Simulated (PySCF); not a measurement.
Chain-length series, silicon-germanium chain methyl/methyl (end groups after the name). Isolated molecules, 0 K electronic values unless said otherwise. One relaxed conformer stands for each flexible species; it need not be the lowest. Strings in code marks are SMILES.

All values below come from ωB97X-D3(BJ)/def2-TZVP // B3LYP-D3(BJ)/def2-SVP (PySCF). Delta-SCF ions had no search for a lower state. Excitations are Tamm–Dancoff values on a coarser integration grid. The basis has no diffuse functions, so Rydberg states are missing or too high.

```tsv
species	brightest of the four lowest singlets (TDA) (eV)	T1 excitation (TDA) (eV)	S1–T1 gap (TDA) (eV)	vertical ionisation energy (Delta-SCF) (eV)
n = 1 (`C[SiH2][GeH2][CH3]` (C–Si–Ge–C torsion 179°))	8.06	6.34	0.74	?
n = 2 (`C[SiH2][GeH2][SiH2][GeH2][CH3]`)	6.64	5.73	0.91	9.06
n = 3 (`C[SiH2][GeH2][SiH2][GeH2][SiH2][GeH2][CH3]`)	?	?	0.82	8.72
n = 4 (`C[SiH2][GeH2][SiH2][GeH2][SiH2][GeH2][SiH2][GeH2][CH3]`)	5.75	?	0.70	8.55
```

Q: Fill in the missing entries.

A: 
- n = 1 (`C[SiH2][GeH2][CH3]` (C–Si–Ge–C torsion 179°)), vertical ionisation energy (Delta-SCF) (eV): 9.74
- n = 3 (`C[SiH2][GeH2][SiH2][GeH2][SiH2][GeH2][CH3]`), brightest of the four lowest singlets (TDA) (eV): 6.08
- n = 3 (`C[SiH2][GeH2][SiH2][GeH2][SiH2][GeH2][CH3]`), T1 excitation (TDA) (eV): 5.27
- n = 4 (`C[SiH2][GeH2][SiH2][GeH2][SiH2][GeH2][SiH2][GeH2][CH3]`), T1 excitation (TDA) (eV): 5.05
